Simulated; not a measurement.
The numbers below are computed, except where a source is named.
Lr3+, 100 electrons, occupied as [Rn] 5f14.

Level of theory: scalar-relativistic Kohn-Sham, PBE, spin-polarised, spherical densities, finite nucleus; Fermi nuclear charge, rms radius 5.95 fm (estimated from 0.836 A^(1/3) + 0.57 fm) (a radial shooting solver on a logarithmic mesh with Libxc functionals).

Energy parts (eV):
| part | energy |
|---|---|
| total | -1020168.24 |
| kinetic | 1268119.97 |
| electron-nucleus | -2643145.69 |
| Hartree | 370677.18 |
| exchange-correlation | -15819.70 |

Orbitals (lengths in bohr, moments of r in powers of bohr; <r^-3> diverges for s and p1/2; r(90%) holds 90 % of the orbital's charge):
orbital  occ.  eigenvalue (eV)  <r^-3>  r(90%)
1s          2        -153773.7       -  0.0215
2s          2        -30109.59       -  0.0753
2p          6        -23855.85   78120  0.0761
3s          2        -7884.948       -   0.183
3p          6        -6191.647   19830   0.196
3d         10        -4973.328    1956   0.186
4s          2        -2153.844       -   0.380
4p          6        -1603.514    5529   0.420
4d         10        -1139.104   507.7   0.444
4f         14        -678.6395   117.9   0.443
5s          2        -523.2931       -   0.754
5p          6        -345.2360    1463   0.866
5d         10        -183.9323   113.7    1.02
5f         14         -37.5789   14.82    1.55
6s          2         -96.5144       -    1.66
6p          6         -55.3891   222.2    2.14
6d          0         -23.6731   8.210    3.37
7s          0         -25.4952       -    3.98

The highest occupied level is 5f at -37.579 eV. For comparison, the ionisation energy in NIST's Atomic Spectra Database is 43.6 eV (semi-empirical). In exact Kohn-Sham theory the highest level is minus the ionisation energy, but local and semilocal functionals leave it too shallow, through self-interaction and a potential that decays too fast; potentials with the right tail come closer. The density falls to 0.001 e/bohr^3 at r = 3.21 bohr. Summed over all electrons, <r^2> = 46.48 bohr^2, which gives a Langevin (diamagnetic) susceptibility term of -36.8 x 10^-6 cm^3/mol.

Beside tabulated values, note that scalar-relativistic runs lack spin-orbit coupling.

Timing: the calculation behind this needed 0.41 s (wall time) on one thread (processor not recorded).
